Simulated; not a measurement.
## Two structures, one formula

The two ends of one reaction step of CH10BNO, singlet (PBE0-D4/def2-TZVP).

A:

```xyz
14
angstrom
B -0.9055 1.2164 -1.6630
C -0.0166 -2.1313 0.7105
H -1.2495 1.3046 -2.8077
H -1.6826 0.9153 -0.7991
H 0.5428 0.1105 1.6656
N 0.4107 1.4607 -1.3202
H 0.8567 -2.1406 1.3652
O 0.8825 1.0099 1.6351
H -0.2032 -3.1471 0.3641
H 0.1655 -1.4849 -0.1480
H -0.8945 -1.7805 1.2554
H 1.1099 1.7195 -1.9955
H 0.7491 1.4063 -0.3671
H 0.2349 1.5411 2.1046
```

B:

```json
{"atom": "B1", "x (Å)": "-0.7393", "y (Å)": "0.0199", "z (Å)": "-0.6434"}
{"atom": "C2", "x (Å)": "-0.2730", "y (Å)": "-1.5109", "z (Å)": "-0.5050"}
{"atom": "H3", "x (Å)": "-1.3564", "y (Å)": "0.2695", "z (Å)": "-1.6606"}
{"atom": "H4", "x (Å)": "-1.3550", "y (Å)": "0.4466", "z (Å)": "0.3324"}
{"atom": "H5", "x (Å)": "1.0593", "y (Å)": "0.9652", "z (Å)": "0.2092"}
{"atom": "N6", "x (Å)": "0.6056", "y (Å)": "0.9533", "z (Å)": "-0.7086"}
{"atom": "H7", "x (Å)": "-0.2065", "y (Å)": "0.3559", "z (Å)": "1.7540"}
{"atom": "O8", "x (Å)": "0.6600", "y (Å)": "0.6082", "z (Å)": "2.1103"}
{"atom": "H9", "x (Å)": "0.3400", "y (Å)": "-1.7122", "z (Å)": "0.3826"}
{"atom": "H10", "x (Å)": "0.2982", "y (Å)": "-1.8604", "z (Å)": "-1.3751"}
{"atom": "H11", "x (Å)": "-1.1462", "y (Å)": "-2.1665", "z (Å)": "-0.4341"}
{"atom": "H12", "x (Å)": "1.2581", "y (Å)": "0.5952", "z (Å)": "-1.3989"}
{"atom": "H13", "x (Å)": "0.3752", "y (Å)": "1.9086", "z (Å)": "-0.9591"}
{"atom": "H14", "x (Å)": "0.4802", "y (Å)": "1.1276", "z (Å)": "2.8962"}
```

Computed with an electronic-structure code (basis: def2-TZVPP); correlated methods freeze the cores. B3LYP uses VWN-RPA correlation.

**Question.** Which structure is lower at CCSD(T), and by how much? (Judge from chemistry; the value comes from the calculation.)

**Answer.** By the calculation: A, by 6.09 kcal/mol (electronic energy, against the other). By their contacts, A is a complex of BNH₄ ([BH2][NH2]) + CH₄ + H₂O and B is a complex of CH₈BN ([CH3][BH2][NH3]) + H₂O.

**Question.** Do the other methods give the same order? (Judge from chemistry; the calculation decides.)

**Answer.** Computed: Not all: SPW92 gives the other order.

| method | E(B) − E(A) (kcal/mol) |
| --- | --- |
| SPW92 | -4.72 |
| PBE-D4 | 4.13 |
| BLYP-D4 | 9.77 |
| r2SCAN-D4 | 5.00 |
| B97M-V | 6.46 |
| PBE0-D4 | 3.44 |
| B3LYP-D4 | 8.82 |
| r2SCAN0-D4 | 4.28 |
| BHLYP-D4 | 8.70 |
| CAM-B3LYP-D4 | 7.69 |
| wB97X-V | 5.92 |
| wB97M-V | 6.09 |
| B2PLYP | 8.99 |
| PBE-QIDH | 3.53 |
| RPA on PBE | 7.50 |
| HF | 16.61 |
| MP2 | 5.18 |
| CCSD | 7.13 |
| CCSD(T) | 6.09 |

No T1 diagnostic of these runs exceeds 0.011.

Labels in which every atom is bracketed show which atoms are joined, not bond orders.

For scale, one of the runs: CCSD(T)/def2-TZVPP, 264 basis functions (an equivalent command: `dft run in.yaml --threads 4`). Time: 2.4 min of wall clock on 4 CPU threads; the host was shared. Peak host memory: 6.8 GiB.
